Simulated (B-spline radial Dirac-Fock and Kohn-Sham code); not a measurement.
## Elastic scattering of 603 eV positrons by the free roentgenium atom

Level of theory: relativistic (Dirac) partial waves in the static field of the Dirac-Fock atom, without polarisation or absorption potentials; an atomic code on a B-spline grid.

```
θ (°)  dσ/dΩ (a₀²/sr)
    5            69.2
   10            27.9
   15            9.69
   20            4.18
   25            2.37
   30            1.55
   35            1.07
   40           0.773
   45           0.578
   50           0.446
   55           0.354
   60           0.287
   65           0.237
   70           0.199
   75           0.170
   80           0.147
   85           0.128
   90           0.113
   95           0.101
  100          0.0912
  105          0.0829
  110          0.0760
  115          0.0702
  120          0.0653
  125          0.0612
  130          0.0577
  135          0.0547
  140          0.0522
  145          0.0501
  150          0.0484
  155          0.0470
  160          0.0459
  165          0.0451
  170          0.0445
  175          0.0441
```

The total elastic cross section is 11.8 a₀², the first transport cross section 1.63 a₀² and the second, weighted with (3/2) sin²θ, 2.88 a₀². The mean deflection is ⟨1 − cos θ⟩ = 0.139, and 3.7 % of the collisions scatter beyond 90°.

Phase shifts modulo π (rad) for κ = −1 to −5: -1.472, -0.249, 0.667, 1.337, -1.319.

Values without a named source are computed, but for edge energies of neutral atoms, which are taken from tables.
